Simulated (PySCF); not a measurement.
The PySCF input:
```python
from pyscf import gto, scf, dft

mol = gto.M(
    atom='''
Br    0.000000    0.000000    0.000000
''',
    basis='6-31g**',
    charge=0,
    spin=1,
    verbose=4,
)

mf = dft.UKS(mol)
mf.xc = 'b3lyp'
mf.kernel()
```

Problem. Estimate the HOMO energy that B3LYP/6-31G** run with PySCF returns for this input.

Solution. -8.42 eV

This value belongs to the state on which the SCF converged, which isn't shown to be the lowest.
